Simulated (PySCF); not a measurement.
## Nuclear quadrupole coupling in Ga(NH2tBu)Et3

Species: Ga(NH2tBu)Et3, C10H26GaN.
Structure used (PBE0-D3(BJ)/def2-SVP), in Å, numbered top down from 1:
```xyz
38
C10H26GaN angstrom
Ga    -0.269    0.206   -0.878
N     -0.258    0.195    1.298
C      0.301   -0.847    2.194
C      0.132   -0.407    3.649
C     -0.456   -2.147    1.945
C      1.779   -1.018    1.864
H      0.192    1.090    1.501
H     -1.245    0.338    1.521
H      0.660    0.542    3.840
H      0.541   -1.162    4.337
H     -0.932   -0.265    3.900
H     -1.534   -2.023    2.137
H     -0.333   -2.483    0.907
H     -0.085   -2.935    2.616
H      1.916   -1.352    0.826
H      2.328   -0.071    1.989
H      2.233   -1.762    2.534
C      1.669    0.345   -1.379
C      1.849    0.944   -2.774
H      2.149   -0.649   -1.339
H      2.206    0.965   -0.638
H      2.909    1.041   -3.069
H      1.359    0.330   -3.548
H      1.404    1.951   -2.845
C     -1.253    1.956   -1.013
C     -0.548    3.150   -0.375
H     -2.280    1.859   -0.614
H     -1.392    2.152   -2.092
H     -1.069    4.109   -0.544
H     -0.455    3.050    0.722
H      0.478    3.272   -0.762
C     -1.308   -1.422   -1.413
C     -1.883   -1.287   -2.822
H     -2.128   -1.600   -0.694
H     -0.661   -2.316   -1.361
H     -2.461   -2.173   -3.139
H     -2.556   -0.418   -2.905
H     -1.089   -1.142   -3.575
```

Field gradients from the PBE0/pcSseg-1 (pcSseg-2 on Ga) density (PySCF, non-relativistic), principal values in atomic units, ordered |Vxx| ≤ |Vyy| ≤ |Vzz|:

```csv
atom,Vxx,Vyy,Vzz
Ga1,-1.2061,-1.4088,2.6149
N2,0.3213,0.4197,-0.7410
```

Question: Find the asymmetry η = (Vxx − Vyy)/Vzz and the couplings χ = eQV/h (234.96 MHz × Q in barn × V in au), with Q(69Ga) = 0.171 b, Q(14N) = 0.02044 b.

Answer: 
```json
{"atom": "Ga1", "environment": "gallium bonded to 3 C and N", "nucleus": "69Ga", "η": "0.08", "χzz (MHz)": "105.1", "χxx (MHz)": "-48.5", "χyy (MHz)": "-56.6"}
{"atom": "N2", "environment": "nitrogen bonded to C, Ga and 2 H", "nucleus": "14N", "η": "0.13", "χzz (MHz)": "-3.559", "χxx (MHz)": "1.543", "χyy (MHz)": "2.016"}
```

The tensor is traceless: Vxx + Vyy + Vzz = 0.

Question: What is Vzz at Ga1 in SI units (1 au = 9.71736 × 10²¹ V/m²)?

Answer: 2.6149 au = 25.410 × 10²¹ V/m².

Question: And the gradient at the other heavy atoms, for which no coupling is worked out here?

Answer: 
| atom | environment | Vzz (au) | η |
| --- | --- | --- | --- |
| C3 | carbon bonded to 3 C and N | 0.281 | 0.10 |
| C4 | carbon bonded to C and 3 H | 0.039 | 0.34 |
| C5 | carbon bonded to C and 3 H | 0.067 | 0.71 |
| C6 | carbon bonded to C and 3 H | 0.067 | 0.62 |
| C18 | carbon bonded to C, Ga and 2 H | -0.165 | 0.33 |
| C19 | carbon bonded to C and 3 H | 0.032 | 0.13 |
| C25 | carbon bonded to C, Ga and 2 H | -0.190 | 0.38 |
| C26 | carbon bonded to C and 3 H | 0.032 | 0.96 |
| C32 | carbon bonded to C, Ga and 2 H | -0.160 | 0.34 |
| C33 | carbon bonded to C and 3 H | 0.035 | 0.17 |

Were the hydrogens deuterons (Q(2H) = 0.00286 b), χzz would run from 194 kHz (H29, H9, H11, H36 and 5 more) to 247 kHz (H8).

The structure is a single PBE0-D3(BJ)/def2-SVP conformer in the gas phase; no vibrational or solvent corrections. The calculation is non-relativistic, for gallium too. A larger basis could move these couplings by a tenth or more.

The run behind these numbers computed NMR shieldings as well. On an Intel Xeon at 2.70 GHz with 2 threads, shared host, this took 4.1 min wall, 8.8 min CPU (grids of density and orbitals included) and 3.3 GiB of memory at its peak.
